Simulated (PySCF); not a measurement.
The group X on formyl-X is varied. Isolated molecules, 0 K electronic values unless said otherwise. One relaxed conformer stands for each flexible species; it need not be the lowest. Strings in code marks are SMILES. All members: neutral, multiplicity 1. Level: M06-2X/def2-TZVP // B3LYP-D3(BJ)/def2-TZVP (PySCF), beside PBE-D3(BJ)/def2-TZVP // B3LYP-D3(BJ)/def2-TZVP (PySCF) at the same geometries. 

```
species                                                     HOMO–LUMO gap, PBE (eV)  HOMO–LUMO gap, M06-2X (eV)
----------------------------------------------------------  -----------------------  --------------------------
`NC(=O)C=O` (H–N–C–O torsion -180°, O–C–C–O torsion -180°)                     2.56                        7.99
`O=CB(O)O`                                                                     2.73                        8.16
`O=C[SiH3]`                                                                    2.85                        8.07
`N#CC=O`                                                                       3.28                        8.97
`O=CC1CC1` (O–C–C–C torsion 147°)                                              4.03                    withheld
`CNC=O` (C–N–C–O torsion 0°)                                                   5.42                       10.37
```

Question: Fit y = a + b·x, y being the HOMO–LUMO gap at the first level, to the 5 complete rows by least squares, with x = the PBE value in eV. Give a, b and the rms residual, and predict the withheld value.

Answer: Means of the 5 rows: x̄ = 3.368, ȳ = 8.712 eV. Σ(x − x̄)² = 5.5467 and Σ(x − x̄)(y − ȳ) = 4.6476, so b = 0.838 and a = ȳ − b·x̄ = 5.890 eV. The rms residual is 0.179 eV. At x = 4.03 the line gives 9.27 eV. The run for `O=CC1CC1` (O–C–C–C torsion 147°) gave 9.48 eV, so the line is off by 0.21 eV, within twice the rms residual.

Codes: PySCF.
